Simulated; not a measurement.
A set of 12 reactions (ligand exchange), with CCSD(T)/CBS values in kJ/mol:

```csv
reaction,ΔE
`C[O][Ga]([NH2])[Cl]` + H₂S → `[NH2][Ga]([SH])[Cl]` + CH₃OH,-36.3
`COBCCl` + `C=N` → `C=NBCCl` + CH₃OH,35.3
`F[SiH2][SnH3]` + `BC(=C)O` → `BC(=C)O[SiH2]F` + `[SnH4]`,-81.2
`B[SiH2]F` + `CBO` → `CBO[SiH2]F` + BH₃,-126.1
`C[Se][SiH](F)Cl` + HI → `F[SiH](Cl)I` + `C[SeH]`,-17.3
`[CH3][GeH2][AlH][Cl]` + CH₃SH → `C[S][AlH][Cl]` + `[CH3][GeH3]`,-85.3
`[BH2][AlH][BH]O` + `OB[SiH2][AlH2]` → `BOB[SiH2][AlH2]` + `O[BH][AlH2]`,-139.5
`C[SiH2]S[SiH3]` + H₂S → `[SiH3]S[SiH2]S` + CH₄,-62.8
`F[SiH]([AlH2])[AlH][Cl]` + `OBS` → `SB[O][AlH][Cl]` + `F[SiH2][AlH2]`,-123.3
`[F][GeH2][SiH2][SiH3]` + CH₃NH₂ → `CN[SiH2][SiH3]` + `[F][GeH3]`,-17.1
`BB(N)O` + `OC[SiH2]Cl` → `BOC[SiH2]Cl` + `NBO`,-183.8
`NC[SiH2][SiH2]Cl` + `F[SiH](F)S` → `F[SiH](F)S[SiH2]Cl` + `NC[SiH3]`,-65.7
```

Program: an electronic-structure code. Geometries: PBE0-D4/def2-TZVP. ΔE: electronic, gas phase. CBS: MP2 limit from def2 TZ/QZ plus the TZ coupled-cluster correction, frozen cores. This one scheme is used for every species. DFT in def2-TZVPP. B3LYP here is the variant with VWN-RPA as its local correlation; programs differ in this. Elements past krypton have def2 core potentials. For Ga, Ge, I, Se, Sn outer-core shells are correlated without core-valence functions, which leaves a few kJ/mol of doubt a bond. Scalar relativity is left out up to krypton. One conformer a species, not always the lowest. Close contacts that the SMILES don't draw, and that count in the energies: Cl···Al 2.51 Å in `F[SiH]([AlH2])[AlH][Cl]`.

(1) Give the mean, mean absolute and largest difference (level minus CCSD(T)/CBS, kJ/mol) for: PBE-D4, r2SCAN-D4, PBE0-D4, B3LYP-D4, ωB97X-V, ωB97M-V, B2PLYP, PBE, B3LYP, HF/def2-TZVPP, MP2/def2-TZVPP, CCSD(T)/def2-TZVPP, HF/CBS(def2), CCSD/CBS(def2). (An estimate is asked.)

The largest T1 diagnostic in the set is 0.017, for `BOB[SiH2][AlH2]` (customary mark 0.02).

CCSD(T)/CBS is a level of theory with its own doubt, and the functionals carry their triple-zeta basis error, so these figures describe this set and don't rank the functionals.

Answers

(1) Computed: 
```json
{"level": "PBE-D4", "mean": "8.1", "mean absolute": "12.5", "largest": "36.4"}
{"level": "r2SCAN-D4", "mean": "0.1", "mean absolute": "3.7", "largest": "-11.5"}
{"level": "PBE0-D4", "mean": "4.9", "mean absolute": "8.7", "largest": "25.2"}
{"level": "B3LYP-D4", "mean": "-1.9", "mean absolute": "3.5", "largest": "-10.9"}
{"level": "ωB97X-V", "mean": "0.9", "mean absolute": "1.8", "largest": "5.1"}
{"level": "ωB97M-V", "mean": "-1.4", "mean absolute": "2.6", "largest": "-5.1"}
{"level": "B2PLYP", "mean": "-2.9", "mean absolute": "3.8", "largest": "-11.9"}
{"level": "PBE", "mean": "8.6", "mean absolute": "12.6", "largest": "31.8"}
{"level": "B3LYP", "mean": "-1.1", "mean absolute": "4.9", "largest": "-11.5"}
{"level": "HF/def2-TZVPP", "mean": "-9.7", "mean absolute": "13.5", "largest": "-50.7"}
{"level": "MP2/def2-TZVPP", "mean": "-4.7", "mean absolute": "5.3", "largest": "-9.5"}
{"level": "CCSD(T)/def2-TZVPP", "mean": "0.9", "mean absolute": "2.9", "largest": "-7.2"}
{"level": "HF/CBS(def2)", "mean": "-10.6", "mean absolute": "14.8", "largest": "-53.3"}
{"level": "CCSD/CBS(def2)", "mean": "-0.7", "mean absolute": "1.7", "largest": "-8.6"}
```

Wall-clock times of runs on species here (2 to 13 atoms): PBE-D4/def2-TZVPP single point (46 runs), 0.2 to 13 s each on 2 to 4 threads; B3LYP-D4/def2-TZVPP single point (46 runs), 0.25 to 17 s each on 2 to 4 threads; B97M-V/def2-TZVPP single point (37 runs), 0.55 to 30 s each on 2 to 4 threads; wB97X-V/def2-TZVPP single point (46 runs), 0.45 to 32 s each on 2 to 4 threads; PBE0-D4/def2-TZVP relaxation (46 runs), 0.6 s to 2.9 min each on 2 to 4 threads, plus one NVIDIA H100 GPU for one of the runs; PBE0-D4/def2-TZVP vibrational analysis (37 runs), 1.7 s to 6.5 min each on 2 to 4 threads. They ran on various AMD EPYC, Arm Neoverse and Intel Xeon processors (where recorded). Some hosts and some GPUs were shared, and the program was a development build.
